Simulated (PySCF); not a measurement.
Isomers of C4H11FSi2. Method used: TDDFT CAM-B3LYP/def2-SVPD, vertical, gas phase, core orbitals frozen in the response (PySCF 2.14.0, density-fitted response routines). Geometries: GFN2-xTB; one conformer of each isolated species. Triplets are in the Tamm–Dancoff approximation.

A. `C(F)/C=C/[SiH2]C[SiH3]`
B. `F[Si@@H]1CC[C@@H]1C[SiH3]`
C. `C[C@@H]1[SiH2]C[Si@H]1CF`

Lowest singlet levels (six at most, fewer where fewer were computed) with oscillator strengths:

1. 6.26 eV (f 0.006); 6.96 eV (f 0.003); 7.04 eV (f 0.001); 7.21 eV (f 0.094); 7.30 eV (f 0.052); 7.46 eV (f 0.012); T1 5.96 eV
2. 6.89 eV (f 0.006); 7.25 eV (f 0.010); 7.46 eV (f 0.039); 7.52 eV (f 0.040); 7.58 eV (f 0.012); 7.80 eV (f 0.017); T1 6.49 eV
3. 6.90 eV (f 0.134); 6.91 eV (f 0.202); 7.32 eV (f 0.030); 7.66 eV (f 0.005); 7.83 eV (f 0.015); 7.98 eV (f 0.032); T1 4.30 eV

**Question.** Match each spectrum to its molecule.

**Answer.** 1 = C, 2 = B, 3 = A.
- A: S1 at 6.90 eV, HOMO→LUMO (41%), HOMO-2→LUMO (33%), HOMO-1→LUMO (12%); Löwdin shares by element: HOMO carbon 72% or more, silicon 7% or more (atoms not listed hold the other 21%); LUMO carbon 56% or more, silicon 15% or more (atoms not listed hold the other 29%); HOMO -9.06 and LUMO 0.64 eV.
- B: S1 at 6.89 eV, HOMO→LUMO (70%), HOMO→LUMO+2 (14%); Löwdin shares by element: HOMO carbon 56% or more, silicon 20% or more (atoms not listed hold the other 24%); LUMO silicon 38%, carbon 14% or more (atoms not listed hold the other 48%); HOMO -9.18 and LUMO 1.00 eV.
- C: S1 at 6.26 eV, HOMO→LUMO (92%); Löwdin shares by element: HOMO carbon 38% or more, silicon 27% (atoms not listed hold the other 35%); LUMO silicon 30%, carbon 19% or more (atoms not listed hold the other 51%); HOMO -8.85 and LUMO 0.66 eV.
A and B have S1 within 0.01 eV of each other; their strongest listed levels stand at 6.91 eV (f 0.202) and 7.52 eV (f 0.040).

Without π bonds the low states are Rydberg-like; a valence basis with one diffuse set may place them up to an eV too high.

Run times: 3 timed runs behind this (TDDFT CAM-B3LYP/def2-SVPD; inputs of 18 atoms) took 63 s to 2 min of wall time each, on one thread of Arm Neoverse N1 or Arm Neoverse V1. The hosts were shared with other jobs, which can slow a run.
